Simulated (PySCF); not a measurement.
**Unknowns**

- GIAO PBE0/pcSseg-1 shieldings
- structure optimised with GFN2-xTB
- program: PySCF 2.14
- no relativistic terms, equivalent nuclei averaged, no solvent, a single conformation

Chemical shifts δ = σref − σ; ¹H, ¹³C against TMS, all at this level. Where no couplings were computed, multiplicities follow the n + 1 count of equivalent neighbours, and m marks all less simple cases (inequivalent or close neighbours, rings, F or P nearby). Shifts are as computed. Against solution values, carbons near 30 ppm lie about +3 ppm off and those near 130 ppm about +5 ppm. Of 1309 compounds with measured shifts, 239 miss one by over three times the rms of a fit or turn the order of signals round; such compounds aren't used in these exercises. OH and NH positions are gas-phase values without hydrogen bonding to other molecules.

(1) C7H10OSi. ¹H NMR (400 MHz, computed): δ 6.81 (br s, 1H), 6.60 (m, 1H), 6.41 (s, 1H), 5.91 (br s, 1H), 4.88 (m, 1H), 4.81 (m, 2H), 4.46 (m, 1H), 2.05 (m, 2H). ¹³C{¹H} NMR (computed): δ 158.2, 149.6, 146.8, 136.7, 125.9, 96.4, 12.2. Give a structure.

(2) C7H10OSi. ¹H NMR (400 MHz, computed): δ 6.69 (d, 1H), 6.29 (s, 1H), 5.20 (d, 1H), 4.39 (br s, 1H), 4.28 (q, 2H), 4.15 (br s, 1H), 0.21 (t, 3H). ¹³C{¹H} NMR (computed): δ 162.7 (C), 154.0 (CH), 139.2 (C), 137.5 (CH), 109.7 (CH), 89.7 (CH2), -4.7 (CH3). Give a structure.

(3) C3H10O2Si2. ¹H NMR (400 MHz, computed): δ 4.69 (d, 1H), 3.07 (m, 1H), 1.73 (br s, 1H), 1.68 (br s, 1H), 0.47 (m, 1H), 0.26 (d, 3H), 0.06 (m, 1H), 0.04 (m, 1H). ¹³C{¹H} NMR (computed): δ -0.6 (CH), -6.6 (CH2), -7.5 (CH3). Give a structure.

Results:

(1) `C=CO/C=C1/C[SiH2]C1=C`. The formula gives 4 degrees of unsaturation (1 ring in the answer). 7 carbon signals for 7 carbons: no two carbons are equivalent. Carbon types of the structure: 2 × C, 2 × CH, 3 × CH2, leaving 2 H on heteroatoms. δC 158.2, 146.8: alkene carbon bearing oxygen; an sp2 carbon further deshielded by the attached heteroatom. δC 149.6: fully substituted alkene carbon; as expected for a trigonal carbon in a double bond. δC 136.7: terminal =CH2 carbon; the olefinic region. δC 125.9, 96.4: β carbon of an enol-ether or enamine type C=C.

This is the structure that produced the data.

(2) SMILES C1=COC(=C)C=C1[SiH2]C. The formula gives 4 degrees of unsaturation (1 ring in the answer). 7 carbon signals for 7 carbons: no two carbons are equivalent. Carbon types of the structure: 2 × C, 3 × CH, 1 × CH2, 1 × CH3, leaving 2 H on heteroatoms. δC 162.7, 154.0: alkene carbon bearing oxygen; an sp2 carbon further deshielded by the attached heteroatom. δC 139.2: fully substituted alkene carbon; the olefinic region. δC 137.5: alkene CH; the olefinic region. δC 109.7, 89.7: β carbon of an enol-ether or enamine type C=C; the O or N lone pair pushes π density onto this β carbon and shields it.

The data come from this structure; uniqueness wasn't tested.

(3) SMILES [Si@@H]1(C)C[C@H]1[SiH](O)O. Rings plus π bonds: 1 (1 ring in the answer). 3 carbon signals for 3 carbons: no two carbons are equivalent. Carbon types of the structure: 1 × CH, 1 × CH2, 1 × CH3, leaving 4 H on heteroatoms. δC -0.6, -6.6: three-membered-ring carbon; carbons of three-membered rings are unusually shielded. δC -7.5: methyl carbon bonded to Si; an electropositive neighbour leaves it electron-rich and shielded. δH 1.73, 1.68: hydrogen on an oxygen bonded to Si; labile proton, position sensitive to the medium. δH 0.26: hydrogen on a methyl carbon bonded to Si; an electropositive neighbour shields it, as in TMS itself.

This is the structure that produced the data.

Cost: 3 timed runs behind this (PBE0/pcSseg-1 NMR shielding; inputs of 17 to 19 atoms) took 48 to 83 s of wall time each, on one thread of Arm Neoverse N1. The hosts were shared with other jobs, which can slow a run.
